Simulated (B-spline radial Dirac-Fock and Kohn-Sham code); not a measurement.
Model: ΔSCF Dirac-Fock with Breit, self-energy and vacuum polarisation, finite nucleus, configuration average. Program: a radial atomic solver. Free neutral atoms.

Question: Order these X-ray lines by photon energy, lowest first.
A. Cf Lγ2
B. Pt Lγ5
C. Ba Kα1
D. Lr Lβ1
E. Ra Lβ3
F. Np Lβ1

Answer: B (12541.8 eV), E (15446.9 eV), F (17748.4 eV), D (23924.5 eV), A (24389.6 eV), C (32190.7 eV).

Values without a named source are computed, but for edge energies of neutral atoms, which are taken from tables.
